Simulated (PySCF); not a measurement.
Several species in one continuum solvent.

All values: PBE0/pcSseg-1 (PySCF, non-relativistic), each on one gas-phase PBE0-D3(BJ)/def2-SVP geometry that isn't relaxed in the solvent. The solvent is an IEF-PCM continuum (cavity from Bondi-type radii × 1.2). The model holds no explicit solvent molecules, cavitation or dispersion.

Task: Order them by E(solvent) − E(gas) in methanol (ε = 32.61), most negative first (kcal/mol).
A. `[F:1][BH2-:2][n+:3]1[cH:4][cH:5][cH:6][cH:7][cH:8]1` with F1–B2–N3–C4 4°
B. `[F:1][CH:2]([F:3])[CH2:4][Si@@H:5]1[CH2:6][CH2:7][CH2:8][O:9]1` with F1–C2–C4–Si5 71°, C2–C4–Si5–C6 -52°, C4–Si5–C6–C7 -134°, Si5–C6–C7–C8 35°, C6–C7–C8–O9 -40°, C7–C8–O9–Si5 25°
C. `[CH3:1][C@@H:2]1[CH2:3][SiH2:4][C@@H:5]([F:6])[C@@H:7]([F:8])[O:9]1` with C1–C2–C3–Si4 -172°, C2–C3–Si4–C5 42°, C3–Si4–C5–F6 -167°, Si4–C5–C7–F8 -64°
D. `[CH3:1][C@@H:2]1[CH2:3][SiH2:4][C@@H:5]([F:6])[C@H:7]([F:8])[O:9]1` with C1–C2–C3–Si4 -74°, C2–C3–Si4–C5 -48°, C3–Si4–C5–F6 -71°, Si4–C5–C7–F8 72°
E. `[CH3:1][O:2][C:3]1([CH:4]([F:5])[F:6])[CH2:7][SiH2:8][CH2:9]1` with C1–O2–C3–C4 73°, O2–C3–C4–F5 -72°, O2–C3–C7–Si8 -134°, C3–C7–Si8–C9 13°, C7–Si8–C9–C3 -13°, O2–C3–C9–Si8 139°

Result: A (-10.0), B (-5.2), C (-5.0), D (-4.6), E (-3.8).

| SMILES | charge | ΔE (kcal/mol) | polarisation term (kcal/mol) | HOMO shift (eV) | dipole gas (D) | dipole solvent (D) | atoms |
| --- | --- | --- | --- | --- | --- | --- | --- |
| F[BH2-][n+]1ccccc1 | 0 | -10.0 | -11.9 | -0.50 | 7.04 | 8.81 | 15 |
| FC(F)C[Si@@H]1CCCO1 | 0 | -5.2 | -5.8 | +0.01 | 1.08 | 1.44 | 19 |
| C[C@@H]1C[SiH2][C@@H](F)[C@@H](F)O1 | 0 | -5.0 | -5.7 | +0.08 | 2.80 | 3.55 | 19 |
| C[C@@H]1C[SiH2][C@@H](F)[C@H](F)O1 | 0 | -4.6 | -5.1 | +0.05 | 1.62 | 2.06 | 19 |
| COC1(C(F)F)C[SiH2]C1 | 0 | -3.8 | -4.2 | +0.07 | 1.12 | 1.37 | 19 |

The polarisation term is half the interaction of the solute with the induced surface charges.

Time and hardware: 10 timed runs behind this (PBE0/pcSseg-1 NMR shielding; inputs of 15 to 19 atoms) took 11 to 48 s of wall time each (median 35 s), on one thread of various AMD EPYC, Arm Neoverse and Intel Xeon processors. The hosts were shared with other jobs.
